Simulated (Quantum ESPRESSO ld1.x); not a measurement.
Rn+, 85 electrons, occupied as [Hg] 6p5. Calculated with ld1.x of Quantum ESPRESSO 7.5: non-relativistic Kohn-Sham, revPBE, spin-unpolarised, spherical densities, point nucleus; relativity is left out, which matters for an element this heavy.

Radial electron density D(r) = 4 pi r^2 rho(r):

| r (bohr) | D(r) (e/bohr) |
|---|---|
| 0.0007909 | 3.142 |
| 0.001063 | 5.420 |
| 0.001441 | 9.329 |
| 0.001953 | 15.69 |
| 0.002626 | 25.27 |
| 0.003559 | 39.55 |
| 0.004823 | 58.53 |
| 0.006484 | 79.79 |
| 0.008788 | 99.68 |
| 0.01191 | 110.6 |
| 0.01601 | 108.9 |
| 0.0217 | 102.7 |
| 0.02918 | 110.4 |
| 0.03954 | 138.6 |
| 0.05359 | 157.8 |
| 0.07205 | 143.5 |
| 0.09765 | 133.6 |
| 0.1323 | 150.3 |
| 0.1779 | 127.0 |
| 0.2411 | 92.92 |
| 0.3268 | 107.1 |
| 0.4394 | 80.21 |
| 0.5955 | 36.67 |
| 0.8071 | 29.57 |
| 1.085 | 19.49 |
| 1.471 | 8.260 |
| 1.993 | 5.021 |
| 2.68 | 2.774 |
| 3.632 | 0.7477 |
| 4.922 | 0.08914 |
| 6.617 | 0.004189 |

D(r) has 4 maxima, at r = 0.0131, 0.0540, 0.137, 0.337 bohr, and minima at 0.0226, 0.0909, 0.245 bohr, inside which lie 1.92, 11.40, 30.76 electrons.

Timing: the run behind this took 0.68 s on one thread (processor not recorded).
